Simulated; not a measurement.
Reactions of `O=C([SiH3])C(F)F`.

Isolated molecules relaxed with PBE0-D4/def2-TZVP; ΔE leaves out vibrations. CBS: MP2 limit from def2 TZ/QZ plus the TZ coupled-cluster correction, frozen cores. This one scheme is used for every species, atoms too. Functionals use def2-TZVPP. No spin–orbit coupling; open shells (•) take unrestricted orbitals. Spin–orbit coupling would lower the free atoms: a little for C, F, O, Si. One conformer a species, not always the lowest.

```json
{"reaction": "`O=C([SiH3])C(F)F` → 2 C• + 2 F• + 4 H• + O• + Si•", "ωB97X-V (eV)": "39.24", "CCSD/CBS(def2) (eV)": "38.24", "ωB97M-V (eV)": "39.16", "r2SCAN-D4 (eV)": "39.19"}
{"reaction": "`O=C([SiH3])C(F)F` + `O[SiH2]F` → `O=C([SiH3])O[SiH2]F` + `FCF`", "ωB97X-V (eV)": "-0.45", "CCSD/CBS(def2) (eV)": "-0.38", "ωB97M-V (eV)": "-0.42", "r2SCAN-D4 (eV)": "-0.47"}
{"reaction": "`O=C([SiH3])C(F)F` + `O[SiH3]` → `O=C([SiH3])O[SiH3]` + `FCF`", "ωB97X-V (eV)": "-0.56", "CCSD/CBS(def2) (eV)": "-0.49", "ωB97M-V (eV)": "-0.54", "r2SCAN-D4 (eV)": "-0.60"}
{"reaction": "`O=C([SiH3])C(F)F` → `F[C@@H]1C[Si@@H](F)O1`", "ωB97X-V (eV)": "-3.62", "CCSD/CBS(def2) (eV)": "-3.78", "ωB97M-V (eV)": "-3.68", "r2SCAN-D4 (eV)": "-3.65"}
{"reaction": "`O=C([SiH3])C(F)F` → `F[C@@H]1CO[Si@H]1F`", "ωB97X-V (eV)": "-2.92", "CCSD/CBS(def2) (eV)": "-3.08", "ωB97M-V (eV)": "-2.97", "r2SCAN-D4 (eV)": "-2.92"}
{"reaction": "`O=C([SiH3])C(F)F` → `O/C(=C\\F)[SiH2]F`", "ωB97X-V (eV)": "-1.70", "CCSD/CBS(def2) (eV)": "-1.92", "ωB97M-V (eV)": "-1.80", "r2SCAN-D4 (eV)": "-1.82"}
{"reaction": "`O=C([SiH3])C(F)F` + CH₄ → `CC(=O)C(F)F` + SiH₄", "ωB97X-V (eV)": "-0.08", "CCSD/CBS(def2) (eV)": "-0.06", "ωB97M-V (eV)": "-0.05", "r2SCAN-D4 (eV)": "-0.04"}
{"reaction": "`O=C([SiH3])C(F)F` → `O=CC(F)(F)[SiH3]`", "ωB97X-V (eV)": "0.17", "CCSD/CBS(def2) (eV)": "0.18", "ωB97M-V (eV)": "0.16", "r2SCAN-D4 (eV)": "0.16"}
{"reaction": "`O=C([SiH3])C(F)F` → `C[Si](F)(F)C=O`", "ωB97X-V (eV)": "-4.51", "CCSD/CBS(def2) (eV)": "-4.81", "ωB97M-V (eV)": "-4.63", "r2SCAN-D4 (eV)": "-4.61"}
{"reaction": "`O=C([SiH3])C(F)F` → `OC1[SiH2]C1(F)F`", "ωB97X-V (eV)": "1.22", "CCSD/CBS(def2) (eV)": "1.26", "ωB97M-V (eV)": "1.19", "r2SCAN-D4 (eV)": "1.12"}
```

(1) Give the CCSD(T)/CBS values in the same order. (An estimate is asked.)

Largest T1 diagnostic: 0.016, for `O=C([SiH3])O[SiH3]`.

Results:

(1) The program gave: 39.01, -0.39, -0.51, -3.74, -3.04, -1.90, -0.04, 0.18, -4.77, 1.24 eV.

Wall times of runs on species here (5 to 11 atoms): PBE0-D4/def2-TZVPP single point (15 runs), 0.25 to 3.5 s each; B97M-V/def2-TZVPP single point (6 runs), 1 to 7.5 s each; wB97X-V/def2-TZVPP single point (15 runs), 0.75 to 8.5 s each; wB97M-V/def2-TZVPP single point (15 runs), 0.9 to 14 s each; PBE0-D4/def2-TZVP relaxation (15 runs), 0.85 to 85 s each; CCSD(T)/def2-TZVPP single point (15 runs), 0.55 s to 4.5 min each. They ran on 2 to 4 threads of various AMD EPYC, Arm Neoverse and Intel Xeon processors (where recorded). Some hosts were shared, so the times are rough. The program was a development build.
